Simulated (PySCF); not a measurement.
Geometries of 2 isomers of C5H6O2, from PBE0-D3(BJ)/def2-SVP geometry optimisation, gas phase (PySCF). One conformer each, no zero-point energy, no frequencies.

Problem. Which is lower in electronic energy at this level?
A.
```xyz
13
angstrom
C      2.108    0.356    0.063
O      1.263   -0.759    0.024
C     -0.058   -0.516    0.062
C     -0.746    0.741    0.135
C     -2.073    0.423    0.148
O     -2.247   -0.904    0.086
C     -1.026   -1.485    0.033
H      3.138   -0.021    0.030
H      1.947    1.024   -0.802
H      1.974    0.941    0.991
H     -0.321    1.740    0.174
H     -2.975    1.029    0.196
H     -0.984   -2.568   -0.019
```
B.
```xyz
13
angstrom
O     -2.374   -0.038   -0.958
C     -1.692   -0.413    0.209
C     -0.228   -0.160    0.137
C      0.888   -0.939    0.239
C      2.007   -0.063    0.071
C      1.483    1.177   -0.128
O      0.134    1.128   -0.085
H     -2.155    0.884   -1.132
H     -2.106    0.097    1.103
H     -1.850   -1.491    0.355
H      0.906   -2.013    0.409
H      3.063   -0.324    0.089
H      1.923    2.154   -0.309
```

Solution. B. That is `OCC1=CC=CO1`, 10.0 kcal/mol below the other.

```json
{"SMILES": "OCc1ccco1", "atoms numbered as above": "[OH:1][CH2:2][c:3]1[cH:4][cH:5][cH:6][o:7]1", "E (Eh)": "-343.92414", "relative (kcal/mol)": "0.0", "relative (kJ/mol)": "0.0", "dipole (D)": "1.56"}
{"SMILES": "COc1ccoc1", "atoms numbered as above": "[CH3:1][O:2][c:3]1[cH:4][cH:5][o:6][cH:7]1", "E (Eh)": "-343.90815", "relative (kcal/mol)": "10.0", "relative (kJ/mol)": "42.0", "dipole (D)": "1.92"}
```

As drawn, the lower has an O–H bond, which the higher lacks.

Run times: of two timed runs behind this (PBE0-D3(BJ)/def2-SVP geometry optimisation; inputs of 13 atoms), the shorter took 36 s of wall time and the longer 69 s, on one thread (processor not recorded).
